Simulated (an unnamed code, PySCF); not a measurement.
Isomers of C3H6S. All species are isolated molecules in the gas phase. One relaxed conformer stands for each flexible species; it need not be the lowest. Strings in code marks are SMILES.

Quantity: vertical ionisation energy (energy after one electron is removed minus that of the parent at the parent's geometry), in eV. The restricted reference of `CC(C)=S` is unstable towards unrestricted orbitals.

Level 1: ωB97X-D3(BJ)/def2-TZVP // PBE0-D3(BJ)/def2-TZVP (PySCF)
Level 2: PBE/6-31G* // PBE0-D3(BJ)/def2-TZVP (PySCF)
Level 3: HF/6-31G* // PBE0-D3(BJ)/def2-TZVP (PySCF)
Level 4: HF/cc-pVTZ // PBE0-D3(BJ)/def2-TZVP (unnamed code)

```
species                                               level 1  level 2  level 3  level 4
----------------------------------------------------  -------  -------  -------  -------
`CC(C)=S`                                                8.59     8.35     7.38     7.31
`C=CCS` (C–C–C–S torsion -119°, C–C–S–H torsion 57°)     9.32     8.71     8.64     8.16
`SC1CC1` (H–S–C–C torsion 37°)                           8.93     8.47     7.96     7.91
`C1CSC1`                                                 8.69     8.38     7.58     7.52
`C/C=C/S` (C–C–S–H torsion 0°)                           8.48     8.08     7.48     7.43
```
